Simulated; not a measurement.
Ionisation ladder of hassium, from Hs I to Hs XVII. Each ion is in the ground configuration listed by NIST, and IE = E(next ion) - E(this ion). Calculated with a radial shooting solver on a logarithmic mesh with Libxc functionals: Dirac Kohn-Sham, BLYP, spin-unpolarised, spherical densities, finite nucleus; open shells fill j = l - 1/2 first; Fermi nuclear charge, rms radius 5.97 fm (estimated from 0.836 A^(1/3) + 0.57 fm).

| species | configuration | E (hartree) | IE, Delta-SCF (eV) | -e(HOMO) (eV) | HOMO | <r> HOMO (bohr) | IE, NIST (eV) | kind | error (eV) |
|---|---|---|---|---|---|---|---|---|---|
| Hs I | [Rn] 5f14 6d6 7s2 | -42863.0103 | 8.260 | 4.027 | 6d5/2 | 2.22 | 7.6 | semi-emp. | +0.660 |
| Hs II | [Rn] 5f14 6d5 7s2 | -42862.7067 | 19.354 | 12.740 | 6d5/2 | 2.05 | 18.2 | semi-emp. | +1.154 |
| Hs III | [Rn] 5f14 6d5 7s1 | -42861.9955 | 26.864 | 21.560 | 6d5/2 | 1.97 | 29.3 | semi-emp. | -2.436 |
| Hs IV | [Rn] 5f14 6d4 7s1 | -42861.0083 | 37.591 | 33.014 | 7s1/2 | 2.40 | 37.7 | semi-emp. | -0.109 |
| Hs V | [Rn] 5f14 6d4 | -42859.6268 | 51.342 | 45.058 | 6d3/2 | 1.73 | 51.2 | semi-emp. | +0.142 |
| Hs VI | [Rn] 5f14 6d3 | -42857.7401 | 64.360 | 57.742 | 6d3/2 | 1.67 | 64.0 | semi-emp. | +0.360 |
| Hs VII | [Rn] 5f14 6d2 | -42855.3749 | 77.994 | 71.080 | 6d3/2 | 1.62 | 78.1 | semi-emp. | -0.106 |
| Hs VIII | [Rn] 5f14 6d1 | -42852.5086 | 92.185 | 85.000 | 6d3/2 | 1.57 | 91.7 | semi-emp. | +0.485 |
| Hs IX | [Rn] 5f14 | -42849.1209 | 156.58 | 140.41 | 6p3/2 | 1.28 | 160 | theory | -3.3 |
| Hs X | [Rn] 5f13 | -42843.3669 | 181.07 | 159.83 | 6p3/2 | 1.25 | 174 | theory | +7.2 |
| Hs XI | [Rn] 5f12 | -42836.7125 | 206.39 | 179.86 | 6p3/2 | 1.23 | 206 | theory | +0.3 |
| Hs XII | [Rn] 5f11 | -42829.1278 | 232.48 | 200.45 | 6p3/2 | 1.20 | 227 | theory | +5.5 |
| Hs XIII | [Rn] 5f10 | -42820.5845 | 259.30 | 221.58 | 6p3/2 | 1.18 | 258 | theory | +1.3 |
| Hs XIV | [Rn] 5f9 | -42811.0554 | 286.83 | 243.23 | 6p3/2 | 1.16 | 285 | theory | +1.8 |
| Hs XV | [Rn] 5f8 | -42800.5145 | 315.04 | 265.39 | 6p3/2 | 1.14 | 314 | theory | +1.0 |
| Hs XVI | [Rn] 5f7 | -42788.9369 | 343.91 | 288.03 | 6p3/2 | 1.12 | 351 | theory | -7.1 |
| Hs XVII | [Rn] 5f6 | -42776.2983 | 379.53 | 311.15 | 6p3/2 | 1.10 | 371 | theory | +8.5 |

Reference values: NIST Atomic Spectra Database (exp. = measured, semi-emp. = semi-empirical, theory = theoretical value adopted there). The ionisation energy per charge of the ion left behind rises most, in proportion, at Hs IX ([Rn] 5f14), from 11.523 to 17.397 eV. Against the entries that are not theoretical the mean signed error is +1.0 % and the largest +8.7 %. Spin polarisation and multiplet splitting are left out, so open shells lie too high by an amount that depends on their filling.

Beside tabulated values, note that spin-unpolarised runs miss the spin-polarisation part of the exchange energy of open shells.

Run times: 18 timed runs behind this needed 0.17 to 0.21 s of wall time each (median 0.18 s), on one thread (processor not recorded).
